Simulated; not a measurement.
Reactions of C3H10OSi, SMILES `CCO[SiH2]C`.

Isolated molecules relaxed with PBE0-D4/def2-TZVP; ΔE leaves out vibrations. CCSD(T)/CBS is the MP2 limit (def2-TZVPP, def2-QZVPP) plus CCSD(T) − MP2 in def2-TZVPP, frozen cores. This one scheme is used for every species, atoms too. Functionals use def2-TZVPP. No spin–orbit coupling; open shells (•) take unrestricted orbitals. Spin–orbit coupling would lower the free atoms: a little for C, O, Si. Bonds to Ge are less sure, by a few kJ/mol each and by 10 to 20 or more in all where they break to atoms, as the def2 sets lack core-valence functions. Scalar relativity is left out up to krypton. Each species was taken in one conformer, which may not be the lowest.

| reaction | CCSD(T)/CBS(def2) (kcal/mol) |
| --- | --- |
| `CCO[SiH2]C` + H₂ → `CCO[SiH3]` + CH₄ | -4.8 |
| `CCO[SiH2]C` + H₂O → `C[SiH2]OCO` + CH₄ | 3.4 |
| `CCO[SiH2]C` + `C[Si](O)(F)Cl` → `CCO[Si](C)(F)Cl` + `C[SiH2]O` | -0.3 |
| `CCO[SiH2]C` + `CS[SiH3]` → `CC[SiH2]SC` + `C[SiH2]O` | -18.9 |
| `CCO[SiH2]C` + BH₃ → `B[SiH2]OCC` + CH₄ | 4.7 |
| `CCO[SiH2]C` + `C[NH][GeH3]` → `C[N](C)[GeH3]` + `CO[SiH2]C` | ? |
| `CCO[SiH2]C` + `CBS` → `CBS[SiH2]C` + `CCO` | ? |
| `CCO[SiH2]C` + PH₃ → `CCO[SiH2]P` + CH₄ | ? |
| `CCO[SiH2]C` → 3 C• + 10 H• + O• + Si• | 1348.5 |
| `CCO[SiH2]C` + HCl → `CCO[SiH2]Cl` + CH₄ | -27.3 |

Problem. Fill in the missing values. (Best estimate.)

Solution. The program gave: `CCO[SiH2]C` + `C[NH][GeH3]` → `C[N](C)[GeH3]` + `CO[SiH2]C`: +9.5 kcal/mol; `CCO[SiH2]C` + `CBS` → `CBS[SiH2]C` + `CCO`: +8.8 kcal/mol; `CCO[SiH2]C` + PH₃ → `CCO[SiH2]P` + CH₄: -5.6 kcal/mol.

Largest T1 diagnostic: 0.013, for PH₃.

Wall times of runs on species here (2 to 15 atoms): PBE0-D4/def2-TZVPP single point (23 runs), 0.05 to 6.5 s each on 2 to 4 threads, plus one NVIDIA H100 GPU for 3 of the runs; PBE0-D4/def2-TZVP vibrational analysis (18 runs), 0.15 s to 5.1 min each on 2 to 4 threads. They ran on various AMD EPYC, Arm Neoverse and Intel Xeon processors (where recorded). Some hosts and some GPUs were shared with other jobs. The program was a development build.
